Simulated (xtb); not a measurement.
C$_{3}$H$_{8}$N (SMILES C[C](C)N), doublet, geometry from GFN2-xTB, atoms displaced at random by about 0.06 Å a coordinate; GFN2-xTB run with xtb.

Starting point, a job that works:

xtb was given this input:
```
$ xtb mol.xyz --gfn 2 --chrg 0 --uhf 1 --ohess --json

# file mol.xyz
12

C     -1.25502849    -0.83188743     0.13538571
C     -0.00838627     0.01305786     0.14775334
C      1.30312586    -0.56075807    -0.14285736
N     -0.16581476     1.41553445     0.13245356
H     -0.99275585    -1.81474547     0.67563406
H     -1.50890169    -1.02428253    -0.95476339
H     -1.99380616    -0.37273127     0.68807067
H      1.42233878    -1.52281582     0.38329877
H      2.11668439     0.16860237     0.22117969
H      1.48631694    -0.76996961    -1.09542512
H      0.63931880     1.75974889    -0.45058112
H     -0.97980097     1.69511436    -0.25681345
```

It converges to -13.34575 Eh.

Edit:
```diff
-$ xtb mol.xyz --gfn 2 --chrg 0 --uhf 1 --ohess --json
+$ xtb mol.xyz --gfn 3 --chrg 0 --uhf 1 --ohess --json
```

Question: Predict the outcome of the edited job.

Answer: --gfn 3 names no method. The program accepts it and gives the same energy as the correct input, -13.34575 Eh, so here the slip does no harm.

Edit:
```diff
-$ xtb mol.xyz --gfn 2 --chrg 0 --uhf 1 --ohess --json
+$ xtb mol.xyz --gfn 2 --chrg 0 --uhf 1 --ohess --charge=0 --json
```

Question: What does the program do after this edit?

Answer: An option is misspelt. The program ignores the option; the run is otherwise unchanged.

Edit:
```diff
-$ xtb mol.xyz --gfn 2 --chrg 0 --uhf 1 --ohess --json
+$ xtb mol.xyz --gfn 2 --chrg 0 --uhf 1 --ohess --alpb dfm --json
```

Question: What does the program do after this edit?

Answer: The solvent name is misspelt. The program stops before any SCF cycle: `-1- solv_model_loadInternalParam: solvent: 'dfm' is not parametrized`.
